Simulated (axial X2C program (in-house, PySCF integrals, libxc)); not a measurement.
# Which molecule has these constants?

Calculated with an in-house relativistic program for diatomic molecules, spin-free (one-electron X2C) or two-component (2c: spin–orbit coupling with atomic mean-field Coulomb and Gaunt terms, which also bring small scalar terms), in Dyall basis sets with cores contracted in-house; open shells are unrestricted.

A two-component PBE0 calculation in a Dyall 3-zeta basis gave Re = 1.665 Å, ωe = 930.7 cm⁻¹, De = 2.62 eV, dipole magnitude 1.39 D, Ω = 1.

Question: Which molecule is it?
A. MgC
B. BeC
C. RaC

Answer: B. The others have RaC 2.606 Å and 384.1 cm⁻¹ (Ω = 1); MgC 2.075 Å and 544.8 cm⁻¹ (Ω = 1).

Each entry is the lowest single determinant of a limited PBE0 search at one distance. De goes to single-determinant-based atoms at the same level (for ions the charge split of lowest energy) and is withheld (n/a) where an atom does not fit its ground term or J level. Main or longest-lived isotopes. One determinant is a doubtful description, or other states lie close, for BeC, RaC, MgC; these need not be ground states, and all values refer to the states named. Some open-shell Ω = 0 determinants are out of reach, so the Ω given for BeC, RaC, MgC need not be the lowest component. With several unpaired electrons the Ω given is that of one determinant, not necessarily of the lowest component. Some light 2c atoms are not at their ground J level, so De misses part of their lowering (0.04 eV or less). The functionals have no current term, which raises determinants with orbital currents.

Run times: 3 timed runs behind this (inputs of 2 atoms) needed 2.4 to 19 s of wall time each, on one thread of Arm Neoverse V1 or Arm Neoverse V2. The hosts were shared with other jobs.
